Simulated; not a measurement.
Species: Mt. Configuration: [Rn] 5f14 6d7 7s2 (a chosen configuration; the ground configuration is not known).

Method: scalar-relativistic Kohn-Sham, LDA (Slater exchange, Perdew-Zunger correlation), spin-polarised, spherical densities, finite nucleus; open shells are filled with parallel spins first (spin-orbit coupling, left out, can overturn this in heavy ions); Fermi nuclear charge, rms radius 6.02 fm (estimated from 0.836 A^(1/3) + 0.57 fm); computed with a radial shooting solver on a logarithmic mesh with Libxc functionals.

Energy parts (eV):
| part | energy |
|---|---|
| total | -1185568.50 |
| kinetic | 1532696.95 |
| electron-nucleus | -3127690.47 |
| Hartree | 426499.42 |
| exchange-correlation | -17074.40 |

Orbitals (lengths in bohr, moments of r in powers of bohr; r(90%) holds 90 % of the orbital's charge):
orbital	occ.	eigenvalue (eV)	r(90%)	<1/r>
1s up	1	-178342.2	0.0196	174.3
1s down	1	-178342.2	0.0196	174.3
2s up	1	-35817.79	0.0685	41.18
2s down	1	-35817.71	0.0685	41.18
2p up	3	-27449.13	0.0709	30.21
2p down	3	-27449.05	0.0709	30.21
3s up	1	-9520.346	0.167	14.78
3s down	1	-9520.306	0.167	14.78
3p up	3	-7278.041	0.182	11.80
3p down	3	-7278.001	0.182	11.80
3d up	5	-5832.333	0.173	10.68
3d down	5	-5832.272	0.173	10.68
4s up	1	-2670.303	0.345	6.476
4s down	1	-2670.233	0.345	6.476
4p up	3	-1943.696	0.387	5.343
4p down	3	-1943.627	0.387	5.343
4d up	5	-1393.511	0.408	4.791
4d down	5	-1393.433	0.408	4.791
4f up	7	-870.4579	0.402	4.439
4f down	7	-870.3839	0.402	4.439
5s up	1	-669.1484	0.673	3.060
5s down	1	-668.9976	0.673	3.060
5p up	3	-428.6341	0.780	2.526
5p down	3	-428.4900	0.780	2.525
5d up	5	-231.0883	0.902	2.146
5d down	5	-230.9268	0.902	2.147
5f up	7	-50.1928	1.18	1.678
5f down	7	-49.8637	1.18	1.682
6s up	1	-112.6481	1.41	1.357
6s down	1	-111.9892	1.41	1.361
6p up	3	-51.3764	1.81	1.039
6p down	3	-50.2515	1.80	1.044
6d up	5	-6.6889	3.04	0.6601
6d down	2	-5.3809	3.16	0.6509
7s up	1	-8.7597	3.90	0.4767
7s down	1	-7.7829	4.04	0.4637
7p up	0	-1.2907	7.04	0.2772
7p down	0	-0.9881	7.61	0.2590

The highest occupied level is 6d down at -5.381 eV. The electron density at the nucleus is 3.06e+07 e/bohr^3 (large components only). Summed over all electrons, <r^2> = 81.71 bohr^2, which gives a Langevin (diamagnetic) susceptibility term of -64.7 x 10^-6 cm^3/mol. The density falls to 0.001 e/bohr^3 at r = 4.53 bohr.

Run time: the calculation behind this took 0.33 s of wall time on one thread (processor not recorded).
